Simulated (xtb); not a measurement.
xtb input:

```bash
xtb mol.xyz --gfn 2 --sp --chrg 0 --uhf 2
```
mol.xyz:
```
2

Bi    -0.00000000    -0.00000000    -0.19967426
F      0.00000000     0.00000000     1.84144041
```

### Question
What final total energy does it print?

### Answer
-7.05152 Eh (GFN2-xTB).
